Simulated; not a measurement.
Reactions of `[CH3][AlH][SiH2]Br`.

Program: an electronic-structure code. Geometries: PBE0-D4/def2-TZVP. ΔE: electronic, gas phase. CCSD(T)/CBS is the MP2 limit (def2-TZVPP, def2-QZVPP) plus CCSD(T) − MP2 in def2-TZVPP, frozen cores. This one scheme is used for every species. Functionals use def2-TZVPP. def2 core potentials past Kr. For Br, Ge, I, Sb, Te, Zr outer-core shells are correlated without core-valence functions, which leaves a few kJ/mol of doubt a bond. Scalar relativity is left out up to krypton. Each species was taken in one conformer, which may not be the lowest. Close contacts that the SMILES don't draw, and that count in the energies: Br···Al 2.67 Å in `[CH3][AlH][SiH2]Br`; H···Al 1.98 Å in `[CH3][AlH][SiH2]S[SiH3]`.

| reaction | B2PLYP (kJ/mol) | ωB97M-V (kJ/mol) | CCSD/CBS(def2) (kJ/mol) | ωB97X-V (kJ/mol) |
| --- | --- | --- | --- | --- |
| `[CH3][AlH][SiH2]Br` + `Cl[BH][SbH2]` → `[CH3][AlH][SiH2][SbH2]` + `ClBBr` | -32 | -29 | -32 | -29 |
| `[CH3][AlH][SiH2]Br` + `[SiH3]S` → `[CH3][AlH][SiH2]S[SiH3]` + HBr | 25 | 21 | 21 | 19 |
| `[CH3][AlH][SiH2]Br` + `[NH2][AlH2]` → `[AlH2][NH][SiH2]Br` + `[CH3][AlH2]` | -60 | -56 | -61 | -57 |
| `[CH3][AlH][SiH2]Br` + `BOCO` → `OC[SiH2]Br` + `B[O][AlH][CH3]` | -176 | -169 | -176 | -165 |
| `[CH3][AlH][SiH2]Br` + HI → `[CH3][AlH][I]` + `[SiH3]Br` | -158 | -150 | -160 | -151 |
| `[CH3][AlH][SiH2]Br` + `[SiH3][TeH]` → `[CH3][AlH][Te][SiH3]` + `[SiH3]Br` | -123 | -117 | -127 | -118 |
| `[CH3][AlH][SiH2]Br` + `C#COC` → `C#C[O][AlH][CH3]` + `C[SiH2]Br` | -249 | -243 | -249 | -239 |
| `[CH3][AlH][SiH2]Br` + `C=S` → `[CH3][AlH2]` + `S=C[SiH2]Br` | 7 | 12 | 9 | 12 |
| `[CH3][AlH][SiH2]Br` + `[CH3][Zr]([OH])([F])[F]` → `[CH3][AlH][SiH2]C` + `[OH][Zr]([F])([F])[Br]` | -105 | -92 | -98 | -101 |
| `[CH3][AlH][SiH2]Br` + `C=C[CH2][GeH3]` → `[CH3][AlH][CH2][GeH3]` + `C=C[SiH2]Br` | -40 | -38 | -41 | -35 |

Q: Give the CCSD(T)/CBS values in the same order. (An estimate is asked.)

A: Computed: -36, 17, -56, -171, -155, -124, -244, 11, -96, -38 kJ/mol.

Largest T1 diagnostic: 0.017, for `[CH3][Zr]([OH])([F])[F]`.

Wall times of runs on species here (2 to 14 atoms): PBE0-D4/def2-TZVPP single point (29 runs), 0.35 to 6 s each on 2 to 4 threads; wB97M-V/def2-TZVPP single point (29 runs), 1.2 to 23 s each on 2 to 4 threads; MP2/def2-QZVPP single point (22 runs), 3.1 to 40 s each on 2 to 4 threads, plus one NVIDIA H100 GPU for one of the runs; CCSD(T)/def2-QZVPP single point (7 runs), 2.6 s to 6.2 min each on 2 to 4 threads, plus one NVIDIA H100 GPU for one of the runs. They ran on various AMD EPYC, Arm Neoverse and Intel Xeon processors (where recorded). Some hosts and some GPUs were shared, so the times are rough. The program was a development build.
